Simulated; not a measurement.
An input meant for BC₃ (charge 0, doublet).

```yaml
crystal:
  periodic: [false, false, false]
  atoms:
    - {symbol: B, position_ang: [-0.196553, -0.515973, -1.078093]}
    - {symbol: C, position_ang: [0.065958, 0.169567, 0.415171]}
    - {symbol: C, position_ang: [-0.065764, -0.158014, -0.392736]}
    - {symbol: C, position_ang: [0.229086, 0.588489, 1.058863]}
basis:
  gaussian: {orbitals: cc-pVDZ, nuclear_model: gaussian}
magnetization: {spin_polarized: true, initial_magnetization: 1}
hamiltonian: {xc: {name: B97M-V}}
scf: {omitted_lower_state_checks: [starts]}
output: {forces: true}
```

```sh
$ dft run in.yaml --threads 4 --pin off --events-out ev --progress --plain --max-ram 3916MiB
```

It prints (some lines left out):

```
Functional definition: B97M-V
694 factors; their error is unknown
mean field evaluation 1: about -3675.3078 eV, gradient 8.2e1 eV
mean field evaluation 2: about -3558.4893 eV, gradient 1.6e2 eV
mean field evaluation 4: about -3704.6103 eV, gradient 5.6e0 eV
mean field evaluation 8: about -3704.7948 eV, gradient 1.1e-1 eV
mean field evaluation 16: about -3704.7717 eV, gradient 5.4e-3 eV
mean field evaluation 32: about -3704.7717 eV, gradient 1.7e-5 eV
a density is far from that of the atoms, so the factors are made again for it
583 factors; integrals over basis functions are off by at most 2.0e-4 eV
mean field -3704.77165531 eV, -136.1478471482 hartree, gradient 8.9e-6 eV, S^2 0.791762; 0 other end points of the search recorded, 0 dependent functions left out
reference -3704.77169236 eV, -136.1478485099 hartree; 12, 11 occupied and 44, 45 virtual orbitals, 583 factors
Total energy: -3704.77169236 eV, -136.1478485099 hartree
Atom 0 at    -0.196553    -0.515973    -1.078093 Å, force   -26.387266   -71.930766  -140.100217 eV/Å
Atom 1 at     0.065958     0.169567     0.415171 Å, force   -16.873193   -44.080472   -36.073096 eV/Å
Atom 2 at    -0.065764    -0.158014    -0.392736 Å, force     7.954113    25.547848    33.282227 eV/Å
Atom 3 at     0.229086     0.588489     1.058863 Å, force    35.306346    90.463390   142.891087 eV/Å
Dipole moment:    -0.084141    -0.217574    -0.483733 e Å
Checks for a lower state left out: starts
```

**Question.** Something in this input is off. What?

**Answer.** The geometry is squeezed to about two thirds of its size. The run converged. The result belongs to that input, not to the species as meant.

Run time: the calculation behind this (4 atoms in its input) took 7.5 s on 4 threads of Arm Neoverse V1. The host was shared, so the time is rough. The program was a development build.
